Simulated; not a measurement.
Results of a calculation; reference values are marked as such.
Ga2+, 29 electrons, occupied as [Ar] 3d10 4f1 (not the ground configuration). Level of theory: Dirac Kohn-Sham, AM05, spin-unpolarised, spherical densities, finite nucleus; open shells are shared between the two j in proportion to 2j + 1; Fermi nuclear charge, rms radius 3.9973 fm (a radial shooting solver on a logarithmic mesh with Libxc functionals).

Unscreened Slater integrals over Kohn-Sham orbitals (hartree). Large and small components are both included. Empty in this configuration: 4s1/2.

F0(4f7/2,4f7/2): 0.15215
F2(4f7/2,4f7/2): 0.085788
F4(4f7/2,4f7/2): 0.057585
F6(4f7/2,4f7/2): 0.042721
F0(4f7/2,4f5/2): 0.15215
F2(4f7/2,4f5/2): 0.085789
F4(4f7/2,4f5/2): 0.057585
G2(4f7/2,4f5/2): 0.085786
G4(4f7/2,4f5/2): 0.057583
G6(4f7/2,4f5/2): 0.042720
F0(4f7/2,3d5/2): 0.18909
F2(4f7/2,3d5/2): 0.0082070
F4(4f7/2,3d5/2): 0.0014750
G1(4f7/2,3d5/2): 0.0010797
G3(4f7/2,3d5/2): 0.00060486
G5(4f7/2,3d5/2): 0.00041093
F0(4f7/2,3d3/2): 0.18909
F2(4f7/2,3d3/2): 0.0081032
G3(4f7/2,3d3/2): 0.00058777
G5(4f7/2,3d3/2): 0.00039929
F0(4f7/2,4s1/2): 0.18794
G3(4f7/2,4s1/2): 0.011181
F0(4f5/2,4f5/2): 0.15215
F2(4f5/2,4f5/2): 0.085789
F4(4f5/2,4f5/2): 0.057585
F0(4f5/2,3d5/2): 0.18909
F2(4f5/2,3d5/2): 0.0082080
F4(4f5/2,3d5/2): 0.0014754
G1(4f5/2,3d5/2): 0.0010797
G3(4f5/2,3d5/2): 0.00060486
G5(4f5/2,3d5/2): 0.00041093
F0(4f5/2,3d3/2): 0.18910
F2(4f5/2,3d3/2): 0.0081042
G1(4f5/2,3d3/2): 0.0010498
G3(4f5/2,3d3/2): 0.00058802
F0(4f5/2,4s1/2): 0.18794
G3(4f5/2,4s1/2): 0.011182
F0(3d5/2,3d5/2): 1.1760
F2(3d5/2,3d5/2): 0.54370
F4(3d5/2,3d5/2): 0.33812
F0(3d5/2,3d3/2): 1.1798
F2(3d5/2,3d3/2): 0.54546
G2(3d5/2,3d3/2): 0.54474
G4(3d5/2,3d3/2): 0.33880
F0(3d5/2,4s1/2): 0.57558
G2(3d5/2,4s1/2): 0.065020
F0(3d3/2,3d3/2): 1.1837
F2(3d3/2,3d3/2): 0.54726
F0(3d3/2,4s1/2): 0.57605
G2(3d3/2,4s1/2): 0.064187
F0(4s1/2,4s1/2): 0.45690

Timing: the calculation behind this took 0.17 s on one thread (processor not recorded).
